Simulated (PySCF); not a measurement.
Cards and structures have been mixed up. Pair them.

Structures:
1. `C1=CC=C(PC2=CC=CC=C2)C=C1`
2. `COCO[SiH3]`
3. `O=[S@](c1conc1)C`
4. `CC(=O)Oc1ccsc1`
5. `[H]/N=C\[SiH2]F`

Card P (geometry PBE0-D3(BJ)/def2-SVP):
- Rotational constants A, B, C: 4.104, 0.806, 0.677 GHz
- Static isotropic polarisability (CAM-B3LYP/def2-SVPD): 93.8 au
- Lowest triplet excitation (Tamm–Dancoff) (TDA CAM-B3LYP/def2-SVPD): 3.78 eV
- Lowest singlet excitation (TDDFT CAM-B3LYP/def2-SVPD): 5.57 eV (222 nm, f = 0.090)
- Strongest line among the 10 lowest singlet transitions (TDDFT CAM-B3LYP/def2-SVPD): S5 at 6.37 eV (195 nm, f = 0.365)
- 13C chemical shifts (computed TMS as zero) by class (GIAO PBE0/pcSseg-1): 170.6 (1 C), 152.7 (1 C), 130.2 (1 C), 125.0 (1 C), 117.6 (1 C), 22.6 (1 C) ppm
- HOMO energy (CAM-B3LYP/def2-SVPD): -8.06 eV

Card Q (geometry PBE0-D3(BJ)/def2-SVP):
- Rotational constants A, B, C: 1.582, 0.404, 0.368 GHz
- Static isotropic polarisability (CAM-B3LYP/def2-SVPD): 163.0 au
- Dipole moment (CAM-B3LYP/def2-SVPD): 1.43 D
- Strongest line among the 10 lowest singlet transitions (TDDFT CAM-B3LYP/def2-SVPD): S10 at 6.69 eV (185 nm, f = 0.314)
- HOMO energy (CAM-B3LYP/def2-SVPD): -7.69 eV
- 13C chemical shifts (computed TMS as zero) by class (GIAO PBE0/pcSseg-1): 144.4 (2 C), 140.9 (4 C), 133.9 (2 C), 133.7 (4 C) ppm

Card R (geometry PBE0-D3(BJ)/def2-SVP):
* Rotational constants A, B, C: 7.820, 2.394, 2.139 GHz
* Static isotropic polarisability (CAM-B3LYP/def2-SVPD): 61.1 au
* HOMO energy (CAM-B3LYP/def2-SVPD): -9.65 eV
* Dipole moment (CAM-B3LYP/def2-SVPD): 0.77 D
* Strongest line among the 6 lowest singlet transitions (TDDFT CAM-B3LYP/def2-SVPD): S4 at 8.35 eV (149 nm, f = 0.053)
* Lowest singlet excitation (TDDFT CAM-B3LYP/def2-SVPD): 7.54 eV (164 nm, f = 0.001)
* Point group: C1

Card S (geometry PBE0-D3(BJ)/def2-SVP):
* Rotational constants A, B, C: 19.780, 3.095, 2.765 GHz
* Static isotropic polarisability (CAM-B3LYP/def2-SVPD): 45.9 au
* HOMO energy (CAM-B3LYP/def2-SVPD): -9.06 eV
* Lowest singlet excitation (TDDFT CAM-B3LYP/def2-SVPD): 4.28 eV (290 nm, f = 0.000)
* Dipole moment (CAM-B3LYP/def2-SVPD): 1.52 D

Card T (geometry PBE0-D3(BJ)/def2-SVP):
- Rotational constants A, B, C: 4.067, 1.215, 1.031 GHz
- Static isotropic polarisability (CAM-B3LYP/def2-SVPD): 78.4 au
- Dipole moment (CAM-B3LYP/def2-SVPD): 3.39 D
- Strongest line among the 6 lowest singlet transitions (TDDFT CAM-B3LYP/def2-SVPD): S3 at 6.23 eV (199 nm, f = 0.051)
- HOMO energy (CAM-B3LYP/def2-SVPD): -8.58 eV
- Point group: C1

Each SMILES stands for a single optimised conformer of the isolated species, non-relativistic unless stated; the electronic structure was computed with PySCF and density fitting. NMR classes are plain means over equivalent atoms (diastereotopic ones count apart unless rotation or inversion swaps them), as if these changed places fast.

Problem. Which card belongs to which structure?

Solution. P = 4, Q = 1, R = 2, S = 5, T = 3. What ties each card to its structure:
- 1 (card Q), C12H11P, monoisotopic mass 186.1 u, 13 heavy atoms: 12 C in 4 classes; the least shielded carbon (144.4 ppm) is a substituted aromatic carbon; an asymmetric top with C = 0.368 GHz, the lowest such constant on the cards; polarisability 163.0 au for 98 electrons, the largest shown; dipole 1.43 D.
- 2 (card R), C2H8O2Si, monoisotopic mass 92.0 u, 5 heavy atoms: an asymmetric top with C = 2.139 GHz; polarisability 61.1 au for 50 electrons; dipole 0.77 D.
- 3 (card T), C4H5NO2S, monoisotopic mass 131.0 u, 8 heavy atoms: an asymmetric top with C = 1.031 GHz; polarisability 78.4 au for 68 electrons; dipole 3.39 D.
- 4 (card P), C6H6O2S, monoisotopic mass 142.0 u, 9 heavy atoms: 6 C in 6 classes; the least shielded carbon (170.6 ppm) is an ester carbonyl carbon; an asymmetric top with C = 0.677 GHz; polarisability 93.8 au for 74 electrons.
- 5 (card S), CH4FNSi, monoisotopic mass 77.0 u, 4 heavy atoms: an asymmetric top with C = 2.765 GHz, the highest such constant on the cards; polarisability 45.9 au for 40 electrons, the smallest shown; dipole 1.52 D.

Wall times: PBE0/pcSseg-1 NMR shielding (2 runs, 15 to 24 atoms), 29 s to 1.9 min each; TDDFT CAM-B3LYP/def2-SVPD (5 runs, 8 to 24 atoms), 26 s to 4 min each; PBE0-D3(BJ)/def2-SVP geometry optimisation (5 runs, 8 to 24 atoms), 11 s to 8.5 min each. They ran on one thread of various Arm Neoverse and Intel Xeon processors (where recorded). Each time covers all that its run computed. Some hosts were shared, so the times are rough.
